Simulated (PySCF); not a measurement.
Unrelated species, one level of theory. Level of theory: TDDFT CAM-B3LYP/def2-SVPD, vertical, gas phase, core orbitals frozen in the response (PySCF 2.14.0, density-fitted response routines). Geometries: GFN2-xTB; one conformer of each isolated species. Triplets are in the Tamm–Dancoff approximation. 'Strongest' means the level of largest summed f among the lowest 8 singlets; it needn't be the same kind of state in each.

Problem. Rank by computed energy of the strongest computed level, lowest first.
A. `CPc1occc1`
B. `C/C(F)=C\Cl`
C. `CCCCO[SiH3]`
D. `O=C(O)C1=CC=CO1`
E. `C1(=O)C=C(C(=O)O1)C#N`
F. `F/C=C/CCl`
G. `C(=C)[C@@H](Cl)F`
H. `C=CC1=C(OC)P1`

Solution. H (4.72 eV), D (5.33 eV), A (5.51 eV), E (6.04 eV), B (6.85 eV), G (7.09 eV), F (7.23 eV), C (8.11 eV).

```json
{"SMILES": "C=CC1=C(OC)P1", "strongest (eV)": "4.72", "f (S1)": "0.275", "f (strongest)": "0.28", "gap (eV)": "7.40", "S1 (eV)": "4.72", "S1 mainly": "H→L (89%)"}
{"SMILES": "O=C(O)c1ccco1", "strongest (eV)": "5.33", "f (S1)": "0.002", "f (strongest)": "0.37", "gap (eV)": "8.10", "S1 (eV)": "5.33", "S1 mainly": "H-1→L (90%)"}
{"SMILES": "CPc1ccco1", "strongest (eV)": "5.51", "f (S1)": "0.313", "f (strongest)": "0.31", "gap (eV)": "8.35", "S1 (eV)": "5.51", "S1 mainly": "H→L (94%)"}
{"SMILES": "N#CC1=CC(=O)OC1=O", "strongest (eV)": "6.04", "f (S1)": "0.000", "f (strongest)": "0.26", "gap (eV)": "7.79", "S1 (eV)": "3.97", "S1 mainly": "H→L (93%)"}
{"SMILES": "C/C(F)=C\\Cl", "strongest (eV)": "6.85", "f (S1)": "0.002", "f (strongest)": "0.36", "gap (eV)": "9.66", "S1 (eV)": "6.35", "S1 mainly": "H→L+2 (84%)"}
{"SMILES": "C=C[C@H](F)Cl", "strongest (eV)": "7.09", "f (S1)": "0.071", "f (strongest)": "0.16", "gap (eV)": "9.86", "S1 (eV)": "6.75", "S1 mainly": "H-1→L (49%)"}
{"SMILES": "F/C=C/CCl", "strongest (eV)": "7.23", "f (S1)": "0.166", "f (strongest)": "0.18", "gap (eV)": "9.72", "S1 (eV)": "6.76", "S1 mainly": "H→L (65%)"}
{"SMILES": "CCCCO[SiH3]", "strongest (eV)": "8.11", "f (S1)": "0.003", "f (strongest)": "0.05", "gap (eV)": "10.56", "S1 (eV)": "7.10", "S1 mainly": "H→L (87%)"}
```

H and L stand for HOMO and LUMO.

Timing: 8 timed runs behind this (TDDFT CAM-B3LYP/def2-SVPD; inputs of 9 to 18 atoms) took 11 to 88 s of wall time each (median 30 s), on one thread of Arm Neoverse N1 or Arm Neoverse V2 (where recorded). Some hosts were shared with other jobs, which can slow a run.
